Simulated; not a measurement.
Co V, configuration [Ar] 3d4 4p1 (not the ground configuration). All-electron calculation, scalar-relativistic Kohn-Sham, PBE, spin-polarised, spherical densities, finite nucleus; open shells are filled with parallel spins first; Fermi nuclear charge, rms radius 3.7875 fm. Program: a radial shooting solver on a logarithmic mesh with Libxc functionals.

X-ray form factor f0, the Fourier transform of the density (f0(0) = 23):

sin(theta)/lambda (1/angstrom)  f0 (electrons)
0.05                                    22.734
0.1                                     21.994
0.15                                    20.919
0.2                                     19.661
0.25                                    18.334
0.3                                     17.004
0.4                                     14.467
0.5                                     12.234
0.6                                     10.413
0.8                                      8.019
1                                        6.750
1.25                                     5.779
1.5                                      4.953
2                                        3.446

Cost: the run behind this needed 0.14 s (wall time) on one thread (processor not recorded).
